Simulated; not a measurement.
The gradient vanishes at this geometry of [NH3]+ (point group D3h).

```xyz
4

N      0.0000     0.0000     0.0000
H      1.0337     0.0000     0.0000
H     -0.5168     0.8952     0.0000
H     -0.5168    -0.8952     0.0000
```
Charge +1, spin multiplicity 2.

Task: Minimum or saddle, according to frozen-core CCSD(T)/cc-pVDZ, unrestricted?

Result: Minimum. Vibrational wavenumbers (cm⁻¹): 820, 1517, 1517, 3352, 3565, 3565. At this point <S²> of the reference = 0.76.
